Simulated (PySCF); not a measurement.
Question: Write Cartesian coordinates for `O=CNCc1ccccc1` (N-benzylformamide) as optimised with PBE0-D3(BJ)/def2-SVP.

Answer: 
```xyz
19
C8H9NO angstrom
O      3.0091    1.8377    0.1565
C      2.9804    0.8699   -0.5701
N      2.2366   -0.2428   -0.3591
C      1.3278   -0.3632    0.7601
C     -0.1134   -0.1126    0.3899
C     -0.5063    1.1531   -0.0649
C     -1.8285    1.3928   -0.4270
C     -2.7779    0.3729   -0.3377
C     -2.3965   -0.8867    0.1174
C     -1.0697   -1.1263    0.4774
H      3.5896    0.7964   -1.5031
H      2.2105   -0.9460   -1.0864
H      1.6623    0.3789    1.5001
H      1.4339   -1.3615    1.2124
H      0.2377    1.9526   -0.1234
H     -2.1239    2.3850   -0.7768
H     -3.8161    0.5629   -0.6205
H     -3.1342   -1.6893    0.1927
H     -0.7735   -2.1169    0.8356
```

Orientation and origin are arbitrary. Atoms count from 1 in this order. The 7 C–C bonds span 1.392 Å (C6–C7, aromatic) to 1.509 Å (C4–C5, drawn single), a spread of 0.117 Å. The C–N distances run from 1.355 Å (C2–N3, drawn single) to 1.447 Å (N3–C4, drawn single), a spread of 0.092 Å. Of the pairs four or more bonds apart, O1···H13 is among the closest relative to their van der Waals radii: 2.40 Å, 88 % of the sum of Bondi's values. The 6-membered ring C5–C6–C7–C8–C9–C10 has internal angles of 119.0° to 120.7° (sum 720°, against 720° for a flat polygon); it is planar, 0.00 Å rms from its mean plane, widest ring torsion 0°.

Bonds between heavy atoms (Å): O1=C2 1.211, C2–N3 1.355, N3–C4 1.447, C4–C5 1.509, C5–C6 1.401, C6–C7 1.392, C7–C8 1.396, C8–C9 1.393, C9–C10 1.395, C5–C10 1.396.

Computed with PBE0-D3(BJ)/def2-SVP geometry optimisation, gas phase (PySCF 2.14.0).

Point group: C1 (no symmetry element, even within 0.4 Å). No frequency check. One conformer, not necessarily the lowest (O1–C2–N3–C4 3°, C2–N3–C4–C5 100°, N3–C4–C5–C6 -64°).

The run took 5.2 min wall on one thread of an Intel Xeon Platinum 8259CL at 2.50 GHz, shared host, and the process peaked at 0.86 GiB of memory. That covers the optimisation of the geometry.
